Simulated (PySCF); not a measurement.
Numbering as in the mapped SMILES `[CH:1]#[C:2][SiH2:3][SiH2:4][C:5]#[C:6][CH2:7][F:8]`. Each H is labelled by its parent atom.

[PySCF 2.14.0 with density-fitted response routines: shieldings: GIAO PBE0/pcSseg-1; GFN2-xTB structure; one conformer; no solvent model; relativity neglected; equivalent nuclei averaged]

Referencing at the same level of theory: 13C (σref 186.93), 1H (σref 31.72), 29Si (σref 349.16) against TMS; 19F (σref 170.95) vs CFCl3.

```
 atoms  nucleus  count  Hirshfeld charge  δ (ppm)
    C7      13C      1              0.04     74.0
    C1      13C      1             -0.09        ?
H(Si4)       1H      2             -0.06     4.45
    F8      19F      1             -0.12   -248.4
    C5      13C      1             -0.16        ?
    C2      13C      1             -0.16     82.8
H(Si3)       1H      2             -0.06     4.48
   Si4     29Si      1              0.27        ?
 H(C1)       1H      1              0.10     1.92
 H(C7)       1H      2              0.06     5.34
   Si3     29Si      1              0.28   -100.2
    C6      13C      1             -0.04        ?
```

Question: Estimate the values marked ?.

Answer: 
- C6: 112.2 ppm, alkyne carbon
- C1: 106.7 ppm, terminal alkyne carbon
- C5: 92.7 ppm, alkyne carbon; sp carbons lie upfield of alkene carbons because the cylindrical π system leaves one tensor component strongly shielded
- Si4: -100.7 ppm, silicon bonded to C, Si, 2 H

Shifts are as computed. Against solution values, carbons near 30 ppm lie about +3 ppm off and those near 130 ppm about +5 ppm. Of 1309 compounds with measured shifts, 239 miss one by over three times the rms of a fit or turn the order of signals round; such compounds aren't used in these exercises. Unscaled 19F shifts against computed CFCl3 carry errors that often reach 10 to 50 ppm.

The PBE0/pcSseg-1 NMR shielding run behind this (15 atoms in its input) took 49 s (wall time) on one thread of Arm Neoverse N1, with a peak memory of 0.81 GiB. The host was shared with other jobs, which can slow a run.
